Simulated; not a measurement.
The cluster Al₄N₄⁺. Total charge 1; doublet. Geometry PBE-D4/def2-SVP.

```xyz
8

Al    0.823   -1.294    2.178
Al   -1.441    1.690    1.237
Al    0.824   -2.434   -0.687
Al    0.238    1.019   -2.319
N    -0.331   -0.071    1.184
N    -0.096    0.223   -0.089
N     0.588   -0.514   -0.957
N    -0.604    1.381   -0.547
```

At HF/STO-3G, HF/6-31G the charge 1 doublet is spin-contaminated (final ⟨S²⟩ up to 1.41, 0.75 for a pure state). Another isomer (doublet) lies 0.49 eV lower at r2SCAN-D4/def2-TZVP; other spin states weren't run for this one.

Q: Estimate the α-spin orbital energies around the gap (eV) with HF/STO-3G, HF/6-31G, LDA (SPW92)/def2-TZVP, PBE-D4/def2-SVP, r2SCAN-D4/def2-TZVP.

A: 
```json
{"orbital": "HOMO−5", "HF/STO-3G": "-11.86", "HF/6-31G": "-15.43", "LDA (SPW92)/def2-TZVP": "-11.38", "PBE-D4/def2-SVP": "-11.19", "r2SCAN-D4/def2-TZVP": "-11.49"}
{"orbital": "HOMO−4", "HF/STO-3G": "-11.35", "HF/6-31G": "-15.13", "LDA (SPW92)/def2-TZVP": "-10.88", "PBE-D4/def2-SVP": "-10.71", "r2SCAN-D4/def2-TZVP": "-10.99"}
{"orbital": "HOMO−3", "HF/STO-3G": "-9.44", "HF/6-31G": "-14.12", "LDA (SPW92)/def2-TZVP": "-10.83", "PBE-D4/def2-SVP": "-10.67", "r2SCAN-D4/def2-TZVP": "-10.96"}
{"orbital": "HOMO−2", "HF/STO-3G": "-8.83", "HF/6-31G": "-13.58", "LDA (SPW92)/def2-TZVP": "-9.63", "PBE-D4/def2-SVP": "-9.49", "r2SCAN-D4/def2-TZVP": "-9.64"}
{"orbital": "HOMO−1", "HF/STO-3G": "-8.36", "HF/6-31G": "-12.31", "LDA (SPW92)/def2-TZVP": "-9.47", "PBE-D4/def2-SVP": "-9.40", "r2SCAN-D4/def2-TZVP": "-9.63"}
{"orbital": "HOMO", "HF/STO-3G": "-6.79", "HF/6-31G": "-10.60", "LDA (SPW92)/def2-TZVP": "-9.22", "PBE-D4/def2-SVP": "-9.19", "r2SCAN-D4/def2-TZVP": "-9.43"}
{"orbital": "LUMO", "HF/STO-3G": "2.83", "HF/6-31G": "-4.26", "LDA (SPW92)/def2-TZVP": "-7.86", "PBE-D4/def2-SVP": "-7.70", "r2SCAN-D4/def2-TZVP": "-7.63"}
{"orbital": "LUMO+1", "HF/STO-3G": "3.52", "HF/6-31G": "-3.70", "LDA (SPW92)/def2-TZVP": "-7.45", "PBE-D4/def2-SVP": "-7.32", "r2SCAN-D4/def2-TZVP": "-7.29"}
{"orbital": "LUMO+2", "HF/STO-3G": "4.22", "HF/6-31G": "-3.28", "LDA (SPW92)/def2-TZVP": "-6.47", "PBE-D4/def2-SVP": "-6.31", "r2SCAN-D4/def2-TZVP": "-6.22"}
{"orbital": "LUMO+3", "HF/STO-3G": "5.80", "HF/6-31G": "-2.37", "LDA (SPW92)/def2-TZVP": "-6.13", "PBE-D4/def2-SVP": "-6.01", "r2SCAN-D4/def2-TZVP": "-5.89"}
{"orbital": "LUMO+4", "HF/STO-3G": "6.04", "HF/6-31G": "-2.14", "LDA (SPW92)/def2-TZVP": "-5.76", "PBE-D4/def2-SVP": "-5.61", "r2SCAN-D4/def2-TZVP": "-5.47"}
{"orbital": "LUMO+5", "HF/STO-3G": "6.81", "HF/6-31G": "-1.93", "LDA (SPW92)/def2-TZVP": "-5.13", "PBE-D4/def2-SVP": "-4.90", "r2SCAN-D4/def2-TZVP": "-4.83"}
{"orbital": "β HOMO", "HF/STO-3G": "-6.63", "HF/6-31G": "-10.55", "LDA (SPW92)/def2-TZVP": "-9.03", "PBE-D4/def2-SVP": "-8.84", "r2SCAN-D4/def2-TZVP": "-8.82"}
{"orbital": "β LUMO", "HF/STO-3G": "0.42", "HF/6-31G": "-5.01", "LDA (SPW92)/def2-TZVP": "-8.65", "PBE-D4/def2-SVP": "-8.47", "r2SCAN-D4/def2-TZVP": "-8.37"}
```

Time and hardware: 5 timed runs behind this (inputs of 8 atoms) took 1 to 22 s of wall time each (median 2.3 s), on 4 threads of Intel Xeon 6975P-C. Of these: PBE-D4/def2-SVP single point, 2.3 s; r2SCAN-D4/def2-TZVP single point, 22 s. Launch command: `dft run in.yaml --threads 4 --pin off --events-out ev --progress --plain --max-ram 4787MiB`. The times give a sense of scale, and aren't a controlled comparison. The hosts were shared with other jobs. The program was a development build.
